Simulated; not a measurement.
Exchange energies: the exact (Fock) value of the Kohn-Sham orbitals and density-functional approximations, as 100 (|E| - |E exact|)/|E exact|, negative where the magnitude is too small. Species: Lr2+ [Rn] 5f14 7s1; Be2+ [He]; Mt4+ [Rn] 5f14 6d5; Sr2+ [Kr]; Hs+ [Rn] 5f14 6d5 7s2. Calculated with a radial shooting solver on a logarithmic mesh with Libxc functionals: non-relativistic Kohn-Sham, exchange-only B88, spin-polarised, spherical densities, point nucleus. Every spin shell is full or empty, so the densities are truly spherical. Functionals are evaluated on that one density, not self-consistently.

| functional | Lr2+ | Be2+ | Mt4+ | Sr2+ | Hs+ |
|---|---|---|---|---|---|
| exact (hartree) | -519.442 | -2.26616 | -568.684 | -101.622 | -561.065 |
| LDA | -3.36 | -14.00 | -3.33 | -5.45 | -3.32 |
| B88 | +0.08 | -0.40 | +0.02 | +0.04 | +0.04 |
| PBE | -0.30 | -1.58 | -0.35 | -0.44 | -0.34 |
| PBEsol | -1.59 | -5.94 | -1.61 | -2.50 | -1.60 |
| PW86 | -0.44 | +0.25 | -0.51 | -0.03 | -0.49 |
| OPTX | +2.22 | -0.25 | +2.23 | +0.91 | +2.23 |
| WC | -0.53 | -3.60 | -0.57 | -0.97 | -0.56 |
| B86b | +0.01 | -0.62 | -0.05 | +0.03 | -0.03 |
| EV93 | -0.54 | +4.36 | -0.60 | -0.09 | -0.59 |
| revTPSS | -0.86 | +0.21 | -0.90 | -0.84 | -0.89 |
| r2SCAN | -0.22 | +0.26 | -0.26 | -0.04 | -0.26 |
| Tao-Mo | -0.80 | +0.35 | -0.84 | -0.71 | -0.83 |
| MVS | +0.05 | +0.29 | +0.01 | +0.04 | +0.01 |

Time and hardware: 5 timed runs behind this took 0.08 to 0.4 s of wall time each (median 0.38 s), on one thread (processor not recorded).
